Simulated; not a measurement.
Species: the francium ion Fr+. Configuration: [Xe] 4f14 5d10 6p6 7p2 (not the ground configuration).

All-electron calculation, scalar-relativistic Kohn-Sham, LDA (Slater exchange, Perdew-Wang correlation), spin-polarised, spherical densities, finite nucleus; open shells are filled with parallel spins first (spin-orbit coupling, left out, can overturn this in heavy ions); Fermi nuclear charge, rms radius 5.6951 fm. Program: a radial shooting solver on a logarithmic mesh with Libxc functionals.

Energy parts (eV):
total: -659420.59
kinetic: 758282.64
electron-nucleus: -1654402.54
Hartree: 247980.24
exchange-correlation: -11280.93

Orbitals (lengths in bohr, moments of r in powers of bohr; <r^-3> diverges for s and p1/2; r(max) is where P^2 peaks; r(90%) holds 90 % of the orbital's charge):
orbital  occ.  eigenvalue (eV)    r(max)       <r^4>  r(90%)  <r^-3>
1s up       1        -101252.1  0.008963   2.630e-07  0.0273       -
1s down     1        -101252.1  0.008963   2.630e-07  0.0273       -
2s up       1        -18542.76   0.05257  0.00003698  0.0970       -
2s down     1        -18542.75   0.05257  0.00003698  0.0970       -
2p up       3        -15692.22   0.04427  0.00003197  0.0935   37560
2p down     3        -15692.21   0.04427  0.00003197  0.0935   37560
3s up       1        -4588.815    0.1484    0.001314   0.236       -
3s down     1        -4588.809    0.1484    0.001314   0.236       -
3p up       3        -3785.056    0.1498    0.001508   0.245    8911
3p down     3        -3785.049    0.1498    0.001508   0.245    8911
3d up       5        -3023.936    0.1221    0.001159   0.230    1039
3d down     5        -3023.929    0.1221    0.001159   0.230    1039
4s up       1        -1124.294    0.3318     0.02755   0.502       -
4s down     1        -1124.284    0.3318     0.02755   0.502       -
4p up       3        -861.0075    0.3521     0.03749   0.543    2271
4p down     3        -860.9966    0.3521     0.03749   0.543    2271
4d up       5        -575.0144    0.3562     0.04846   0.581   237.9
4d down     5        -575.0025    0.3562     0.04846   0.581   237.9
4f up       7        -264.3375    0.3138     0.06414   0.622   51.14
4f down     7        -264.3249    0.3138     0.06413   0.622   51.14
5s up       1        -241.2299    0.7033      0.5566    1.06       -
5s down     1        -241.2036    0.7033      0.5565    1.06       -
5p up       3        -163.0201    0.7817      0.9343    1.21   490.3
5p down     3        -162.9903    0.7817      0.9338    1.21   490.4
5d up       5         -76.7768    0.9057       2.230    1.51   39.06
5d down     5         -76.7297    0.9057       2.226    1.51   39.09
6s up       0         -45.2979     1.549       14.67    2.41       -
6s down     0         -45.1859     1.549       14.60    2.40       -
6p up       3         -27.1404     1.850       33.89    2.97   76.95
6p down     3         -26.9950     1.849       33.02    2.95   77.40
6d up       0          -9.9047     2.659       213.5    4.75   3.571
6d down     0          -9.4212     2.614       189.5    4.59   3.861
7p up       2          -6.8738     4.648        1106    7.10   12.13
7p down     0          -5.9503     4.638        1248    7.34   11.82

The highest occupied level is 7p up at -6.874 eV. The configuration is held as typed, so some empty levels lie below it. Summed over all electrons, <r^2> = 109.0 bohr^2, which gives a Langevin (diamagnetic) susceptibility term of -86.3 x 10^-6 cm^3/mol. Spin moment in Bohr magnetons: 2.

The run behind this took 0.38 s of wall time on one thread (processor not recorded).
